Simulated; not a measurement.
Results of a calculation; reference values are marked as such.
Ionisation ladder of hafnium, from Hf44+ to Hf65+. Each ion is in the ground configuration listed by NIST, and IE = E(next ion) - E(this ion). Level of theory: scalar-relativistic Kohn-Sham, PBE, spin-polarised, spherical densities, finite nucleus; open shells are filled with parallel spins first (spin-orbit coupling, left out, can overturn this in heavy ions); Fermi nuclear charge, rms radius 5.347 fm (a radial shooting solver on a logarithmic mesh with Libxc functionals).

\begin{tabular}{lrrrrrrrrr}
species & configuration & E (hartree) & IE, Delta-SCF (eV) & -e(HOMO) (eV) & HOMO & <r> HOMO (bohr) & IE, NIST (eV) & kind & error (eV) \\ \hline
Hf44+ & [Ar] 3d10 & -13759.9136 & 3765.2 & 3706.5 & 3d & 0.183 & 3741 & theory & +24.2 \\
Hf45+ & [Ar] 3d9 & -13621.5446 & 3887.0 & 3827.8 & 3d down & 0.182 & 3858 & theory & +29.0 \\
Hf46+ & [Ar] 3d8 & -13478.7017 & 4009.7 & 3950.1 & 3d down & 0.180 & 3984 & theory & +25.7 \\
Hf47+ & [Ar] 3d7 & -13331.3475 & 4133.3 & 4073.3 & 3d down & 0.179 & 4118 & theory & +15.3 \\
Hf48+ & [Ar] 3d6 & -13179.4501 & 4257.6 & 4197.3 & 3d down & 0.177 & 4246 & theory & +11.6 \\
Hf49+ & [Ar] 3d5 & -13022.9846 & 4419.1 & 4356.4 & 3d up & 0.175 & 4372 & theory & +47.1 \\
Hf50+ & [Ar] 3d4 & -12860.5873 & 4548.8 & 4485.7 & 3d up & 0.174 & 4573 & theory & -24.2 \\
Hf51+ & [Ar] 3d3 & -12693.4212 & 4679.6 & 4616.0 & 3d up & 0.173 & 4703 & theory & -23.4 \\
Hf52+ & [Ar] 3d2 & -12521.4506 & 4811.1 & 4747.2 & 3d up & 0.172 & 4846 & theory & -34.9 \\
Hf53+ & [Ar] 3d1 & -12344.6456 & 4943.3 & 4879.1 & 3d up & 0.170 & 4980 & theory & -36.7 \\
Hf54+ & [Ar] & -12162.9840 & 5446.9 & 5391.5 & 3p & 0.191 & 5350 & theory & +96.9 \\
Hf55+ & [Ne] 3s2 3p5 & -11962.8136 & 5563.0 & 5508.0 & 3p down & 0.190 & 5468 & theory & +95.0 \\
Hf56+ & [Ne] 3s2 3p4 & -11758.3787 & 5677.2 & 5623.2 & 3p down & 0.190 & 5595 & theory & +82.2 \\
Hf57+ & [Ne] 3s2 3p3 & -11549.7458 & 5828.6 & 5771.4 & 3p up & 0.188 & 5713 & theory & +115.6 \\
Hf58+ & [Ne] 3s2 3p2 & -11335.5503 & 5947.4 & 5890.6 & 3p up & 0.188 & 6149 & theory & -201.6 \\
Hf59+ & [Ne] 3s2 3p1 & -11116.9884 & 6064.3 & 6008.5 & 3p up & 0.187 & 6284 & theory & -219.7 \\
Hf60+ & [Ne] 3s2 & -10894.1300 & 6566.2 & 6514.0 & 3s & 0.190 & 6545 & theory & +21.2 \\
Hf61+ & [Ne] 3s1 & -10652.8253 & 6694.6 & 6641.7 & 3s up & 0.189 & 6674 & theory & +20.6 \\
Hf62+ & [Ne] & -10406.8040 & 15053.4 & 14900.0 & 2p & 0.0703 & 14678 & theory & +375.4 \\
Hf63+ & [He] 2s2 2p5 & -9853.6004 & 15372.0 & 15219.6 & 2p down & 0.0699 & 14999 & theory & +373.0 \\
Hf64+ & [He] 2s2 2p4 & -9288.6883 & 15685.3 & 15536.0 & 2p down & 0.0695 & 15351 & theory & +334.3 \\
Hf65+ & [He] 2s2 2p3 & -8712.2651 & 16109.0 & 15949.4 & 2p up & 0.0689 & 15680 & theory & +429.0 \\
\end{tabular}

Reference values: NIST Atomic Spectra Database (exp. = measured, semi-emp. = semi-empirical, theory = theoretical value adopted there). The ionisation energy per charge of the ion left behind rises most, in proportion, at Hf62+ ([Ne]), from 107.98 to 238.94 eV. Open shells are spherical and high-spin; term and fine-structure splittings are not resolved. Spin-orbit splitting is averaged out at the scalar-relativistic level.

Cost: 23 timed runs behind this took 0.09 to 0.2 s of wall time each (median 0.14 s), on one thread (processor not recorded).
